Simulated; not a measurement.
Reactions of CH$_{4}$BrGaO, SMILES `C[O][GaH][Br]`.

Gas-phase electronic energies from the program, PBE0-D4/def2-TZVP geometries. CCSD(T)/CBS is the MP2 limit (def2-TZVPP, def2-QZVPP) plus CCSD(T) − MP2 in def2-TZVPP, frozen cores. This one scheme is used for every species, atoms too. No spin–orbit coupling; open shells (•) take unrestricted orbitals. Spin–orbit coupling would lower the free atoms: clearly for Br. For Br, Ga, Se outer-core shells are correlated without core-valence functions, so the limit isn't a true one: a few kJ/mol of doubt a bond, and 10 to 20 or more in all where bonds break to atoms. Scalar relativity is left out up to krypton. Each species was taken in one conformer, which may not be the lowest.

Task: Order these by ΔE at CCSD(T)/CBS, lowest first. (An estimate is asked.)
A. `C[O][GaH][Br]` + H₂O → `C[O][GaH][OH]` + HBr
B. `C[O][GaH][Br]` + H₂O → `[OH][GaH][Br]` + CH₃OH
C. `C[O][GaH][Br]` + `[CH3]`• → `C[O][Ga][Br]`• + CH₄
D. `C[O][GaH][Br]` + NH₃ → `[NH2][GaH][Br]` + CH₃OH
E. `C[O][GaH][Br]` → `[CH2]` (triplet) + `[OH][GaH][Br]`
F. `C[O][GaH][Br]` + H₂Se → `C[O][GaH][SeH]` + HBr
G. `C[O][GaH][Br]` → Br• + `C[O][GaH]`•

Result: C (-109.6 kJ/mol), B (+1.5 kJ/mol), D (+14.7 kJ/mol), F (+29.9 kJ/mol), A (+77.3 kJ/mol), E (+376.2 kJ/mol), G (+424.0 kJ/mol).

Largest T1 diagnostic: 0.018, for `C[O][GaH]`•.

Wall times of runs on species here (2 to 9 atoms): PBE0-D4/def2-TZVPP single point (15 runs), 0.2 to 7 s each on 2 to 4 threads; PBE0-D4/def2-TZVP vibrational analysis (15 runs), 0.8 s to 2.5 min each on 2 to 4 threads, plus one NVIDIA H100 GPU for one of the runs. They ran on various AMD EPYC and Arm Neoverse processors (where recorded). Some hosts and some GPUs were shared with other jobs. The program was a development build.
